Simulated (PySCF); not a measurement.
# Assigning NMR signals

Bonds (- single, = double, # triple, : aromatic): C1-C2, C2-C3, C3:C4, C4:P5, P5:C6, C6:C7, C7:P8, P8:C3. C1 carries H9, H10, H11; C2 carries H12, H13; C4 carries H14; C6 carries H15; C7 carries H16.

Calculated, not measured (PySCF): σ from GIAO-PBE0/pcSseg-1, coordinates at the GFN2-xTB level. Averaged over atoms made equivalent by symmetry, fast rotation or ring inversion, one conformer, non-relativistic, no solvent.

Scale: ¹³C, ¹H against TMS (reference shieldings calculated alike).

Question: Assign these signals to the numbered atoms. ¹³C{¹H} NMR (computed): δ 190.7, 169.0, 164.9, 163.6, 42.4, 26.5.

Answer: 
| δ (ppm) | atoms | environment | reason |
| --- | --- | --- | --- |
| 190.7 | C3 | substituted aromatic carbon | – |
| 169.0 | C7 | aromatic CH | – |
| 164.9 | C4 | aromatic CH | – |
| 163.6 | C6 | aromatic CH | – |
| 42.4 | C2 | sp3 CH2 on an aromatic ring | saturated and bonded to C and H only |
| 26.5 | C1 | methyl carbon | saturated and bonded to C and H only |

C4 and C6 lie closer than the usual error of such a calculation, so a measured spectrum could show them in the other order.

Question: Assign these signals to the numbered atoms. ¹H NMR (400 MHz, computed): δ 9.79 (m, 1H), 9.62 (m, 1H), 9.60 (m, 1H), 3.18 (m, 2H), 1.40 (t, 3H).

Answer: 
9.79 → H16, hydrogen on an aromatic CH: the ring current deshields protons in the ring plane
9.62 → H15, hydrogen on an aromatic CH
9.60 → H14, hydrogen on an aromatic CH
3.18 → H12/H13, hydrogen on an sp3 CH2 on an aromatic ring: benzylic-type position, deshielded by the ring
1.40 → H9/H10/H11, hydrogen on a methyl carbon

H15 and H14 lie closer than the usual error of such a calculation, so a measured spectrum could show them in the other order.

Splittings by ³¹P in the carbon and heteronuclear signals aren't shown, as no couplings were computed. Shifts are as computed. Against solution values, carbons near 30 ppm lie about +3 ppm off and those near 130 ppm about +5 ppm. Of 1211 compounds with measured shifts, 218 miss one by over three times the rms of a fit or turn the order of signals round; such compounds aren't used in these exercises. Multiplicities follow the n + 1 count of equivalent neighbours, as no J values were calculated; m marks all less simple cases, F and P coupling included.

The PBE0/pcSseg-1 NMR shielding run behind this (16 atoms in its input) needed 30 s of wall time on one thread of Arm Neoverse V2, with a peak memory of 0.81 GiB. The host was shared with other jobs, which can slow a run.
